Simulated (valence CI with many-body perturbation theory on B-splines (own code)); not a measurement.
## Og85+: one-electron terms

Computed by configuration interaction combined with many-body perturbation theory (CI+MBPT): five valence electrons over a frozen Dirac-Fock core [Ar] 3d10, radial functions for each j: 11 s, 11 p, 10 d, 8 f, 5 g, 2 h, with the one-electron correlation potential Σ1 (screened to all orders), the two-electron term Σ2, the three-electron term Σ3, Breit, model QED; selected single and double excitations, second order for the rest, scaled by the run's own slope (own B-spline code, finite nucleus).

No measured spectrum was set against this ion. As an estimate, large intervals hold to a few tenths of a per cent, small ones and those within an open d or f shell to about a per cent. Among the levels kept, up to 2300 cm⁻¹ of a level comes from second order outside the variational space, and about a tenth of that is noise between levels of different J, which matters for small intervals. The start configuration was taken from a lighter ion of the sequence.

These are the spectroscopic orbitals of the CI (the correlating ones are not listed), shaped by the core and the other valence electrons. h is the expectation value of the core's Dirac-Fock operator, without the valence repulsion; Σ1 is computed up to l = 3 at one energy for each symmetry, that of its lowest orbital but kept below the first core excitation, so for empty shells it is not the orbital's own correlation shift; Breit and QED include the response of the core.

| Orbital | h (hartree) | Σ1 (cm⁻¹) | Breit (cm⁻¹) | QED (cm⁻¹) | ⟨r⟩ (bohr) |
| --- | --- | --- | --- | --- | --- |
| 4s1/2 | -353.06 | -21183 | 120169 | 78091 | 0.1927 |
| 5s1/2 | -210.84 | -7528 | 52569 | 35875 | 0.3249 |
| 6s1/2 | -139.96 | -3637 | 27096 | 19152 | 0.4927 |
| 7s1/2 | -99.597 | -2068 | 16020 | 11437 | 0.6949 |
| 8s1/2 | -74.46 | -1295 | 10261 | 7369 | 0.9321 |
| 9s1/2 | -57.756 | -867 | 6967 | 5022 | 1.204 |
| 4p1/2 | -345.09 | -24428 | 187545 | 22340 | 0.1865 |
| 5p1/2 | -206.93 | -8732 | 83242 | 10227 | 0.3208 |
| 6p1/2 | -137.79 | -4264 | 42420 | 5498 | 0.4902 |
| 7p1/2 | -98.276 | -2437 | 25235 | 3295 | 0.6942 |
| 8p1/2 | -73.598 | -1532 | 16228 | 2128 | 0.9330 |
| 9p1/2 | -57.164 | -1029 | 11051 | 1454 | 1.207 |
| 4p3/2 | -294.97 | -15280 | 69295 | 21345 | 0.2211 |
| 5p3/2 | -183.07 | -6335 | 32732 | 10346 | 0.3649 |
| 6p3/2 | -124.6 | -3302 | 21853 | 5772 | 0.5439 |
| 7p3/2 | -90.234 | -1957 | 13351 | 3545 | 0.7576 |
| 8p3/2 | -68.34 | -1260 | 8750 | 2331 | 1.006 |
| 9p3/2 | -53.54 | -861 | 6045 | 1614 | 1.290 |
| 4d3/2 | -283.43 | -19602 | 67901 | -555 | 0.2079 |
| 5d3/2 | -177.43 | -7824 | 32511 | -53.8 | 0.3550 |
| 6d3/2 | -121.45 | -4039 | 18159 | 29.2 | 0.5368 |
| 7d3/2 | -88.295 | -2384 | 11144 | 38.9 | 0.7534 |
| 8d3/2 | -67.063 | -1532 | 7327 | 34.3 | 1.005 |
| 4d5/2 | -274.97 | -16773 | 44584 | 2489 | 0.2159 |
| 5d5/2 | -173.23 | -6637 | 20507 | 1396 | 0.3648 |
| 6d5/2 | -119.05 | -3422 | 11616 | 838 | 0.5485 |
| 7d5/2 | -86.808 | -2022 | 7057 | 537 | 0.7671 |
| 8d5/2 | -66.076 | -1301 | 4613 | 363 | 1.020 |
| 4f5/2 | -263.58 | -18015 | 34330 | -2389 | 0.1899 |
| 5f5/2 | -168.06 | -5943 | 14563 | -1131 | 0.3427 |
| 6f5/2 | -116.22 | -2993 | 7595 | -630 | 0.5292 |
| 7f5/2 | -85.082 | -1769 | 4535 | -387 | 0.7506 |
| 4f7/2 | -260.77 | -15794 | 17538 | -518 | 0.1935 |
| 5f7/2 | -166.54 | -5269 | 7515 | -191 | 0.3469 |
| 6f7/2 | -115.33 | -2688 | 4073 | -92.7 | 0.5342 |
| 7f7/2 | -84.514 | -1602 | 2464 | -52.3 | 0.7563 |
| 5g7/2 | -163.65 |  | 2171 | -365 | 0.3098 |
| 6g7/2 | -113.72 |  | 1711 | -240 | 0.4986 |
| 7g7/2 | -83.527 |  | 1159 | -160 | 0.7223 |
| 5g9/2 | -162.93 |  | 600 | 84.9 | 0.3121 |
| 6g9/2 | -113.3 |  | 472 | 25.7 | 0.5012 |
| 7g9/2 | -83.258 |  | 307 | 8.9 | 0.7252 |
| 6h9/2 | -112.93 |  |  |  | 0.4480 |
| 6h11/2 | -112.66 |  |  |  | 0.4498 |

Among the shells of the start configuration 4s2 4p3, Σ1 is largest in size for 4p1/2, where it is 0.032 % of h.

Lowest root of each symmetry, sizes in configuration state functions:

```
   J  Parity  Roots  Reference  Variational  Second order  Change by selected CI (cm⁻¹)  Change by second order (cm⁻¹)
 1/2    even     16         62        31994       1154650                        -26208                           -637
 3/2    even     24        102        31992       2027826                        -30611                           -867
 5/2    even     25        113        31967       2620727                        -31364                          -1116
 7/2    even     20         93        31989       2609606                        -24499                          -1878
 9/2    even     14         64        31997       2410977                        -23869                          -1598
11/2    even      6         30        31986       2348010                        -32086                           -932
13/2    even      2         10        31991       1675878                        -38415                           -319
 1/2     odd     11         85        31997       1050659                        -23218                           -492
 3/2     odd     19        144        31990       2172436                        -23649                           -656
 5/2     odd     19        163        31969       2323317                        -33977                           -982
 7/2     odd     16        152        31991       2415543                        -34309                           -923
 9/2     odd     10        116        31989       2319158                        -25637                          -1345
11/2     odd      3         74        31993       1707420                        -28240                           -564
13/2     odd      1         36        31958       1129600                        -31483                            -85
```

Time and hardware: a run of the calculation behind this took 4.3 min on one thread of Arm Neoverse V1. The host was shared with other jobs.
